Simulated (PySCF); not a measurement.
## Vertical ionisation of several complexes

Computed with PySCF 2.14.0, PBE, def2-SVP on the ligands and scalar-relativistic core potentials on the metal (def2; Stuttgart 1997 for actinides; CRENBL for Ra), no spin-orbit coupling, vacuum. One electron is taken off at the relaxed geometry; the lower of the one or two spin states computed is given. Charges are Mulliken's.

```csv
compound,state,point group,M–first ligand (Å),ionisation energy (eV),−ε(HOMO) (eV),state after,change of charge on M (e),spin on M after (e)
[Ra(H2O)3]2+,singlet,D3,2.740,18.84,15.93,doublet,0.14,-0.01
[Tl(NC)]2+,singlet,C∞v,2.358,24.89,21.72,doublet,0.64,0.33
[OsO2F2]2+,singlet,C2v,1.668,27.76,23.96,doublet,0.17,-0.21
[Th(S2)]2+,singlet,C2v,2.472,19.20,16.05,doublet,0.45,0.15
```

Problem. What follows for compound [Tl(CN)]2+, state singlet, point group C∞v, M–first ligand (Å) 2.259?

Solution. ionisation energy (eV): 25.41, −ε(HOMO) (eV): 21.51, state after: doublet, change of charge on M (e): 0.43, spin on M after (e): -0.08.

One start shape was tried for each compound. Distances are means of the shortest metal–ligand contacts. Small gap, closed shell not tested for a spin-broken solution: [Tl(CN)]2+. Open shells may have lower solutions than those found. Not shown here to be minima: [Ra(H2O)3]2+. Ligands: NC cyanide bound by N. Where the spin on M lies well between 0 and 1 the hole is shared, which such functionals overdo.

Timing: 15 timed runs behind this (inputs of 3 to 10 atoms) needed 1 s to 2.8 min of wall time each (median 7.5 s), on 2 threads of various Arm Neoverse processors. The hosts were shared, so the times are rough.
